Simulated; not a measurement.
Ionisation ladder of zinc, from Zn to Zn7+. Each ion is in the ground configuration listed by NIST, and IE = E(next ion) - E(this ion). All-electron calculation, non-relativistic Kohn-Sham, PBE, spin-unpolarised, spherical densities, point nucleus. Program: a radial shooting solver on a logarithmic mesh with Libxc functionals.

\begin{tabular}{lrrrrrrrrr}
species & configuration & E (hartree) & IE, Delta-SCF (eV) & -e(HOMO) (eV) & HOMO & <r> HOMO (bohr) & IE, NIST (eV) & kind & error (eV) \\ \hline
Zn & [Ar] 3d10 4s2 & -1779.18280 & 9.668 & 5.825 & 4s & 2.70 & 9.394 & exp. & +0.273 \\
Zn+ & [Ar] 3d10 4s1 & -1778.82752 & 18.082 & 13.706 & 4s & 2.44 & 17.964 & exp. & +0.118 \\
Zn2+ & [Ar] 3d10 & -1778.16302 & 40.822 & 31.081 & 3d & 0.876 & 39.723 & exp. & +1.099 \\
Zn3+ & [Ar] 3d9 & -1776.66282 & 62.217 & 51.062 & 3d & 0.817 & 59.57 & exp. & +2.644 \\
Zn4+ & [Ar] 3d8 & -1774.37639 & 86.178 & 73.798 & 3d & 0.770 & 83 & semi-emp. & +3.578 \\
Zn5+ & [Ar] 3d7 & -1771.20939 & 112.42 & 98.938 & 3d & 0.732 & 108 & semi-emp. & +4.4 \\
Zn6+ & [Ar] 3d6 & -1767.07795 & 140.76 & 126.25 & 3d & 0.700 & 134 & semi-emp. & +6.9 \\
Zn7+ & [Ar] 3d5 & -1761.90525 & 171.04 & 155.58 & 3d & 0.672 & 174 & semi-emp. & -2.9 \\
\end{tabular}

Reference values: NIST Atomic Spectra Database (exp. = measured, semi-emp. = semi-empirical, theory = theoretical value adopted there). Errors are taken from the NIST values before rounding. The ionisation energy per charge of the ion left behind rises most, in proportion, at Zn2+ ([Ar] 3d10), from 9.041 to 13.607 eV. Against the entries that are not theoretical the mean signed error is +2.8 % and the largest +5.1 %. Spin polarisation and multiplet splitting are left out, so open shells lie too high by an amount that depends on their filling.

Beside tabulated values, note that spin-unpolarised runs miss the spin-polarisation part of the exchange energy of open shells.

Time and hardware: 9 timed runs behind this took 0.07 to 4 s of wall time each (median 0.08 s), on one thread (processor not recorded).
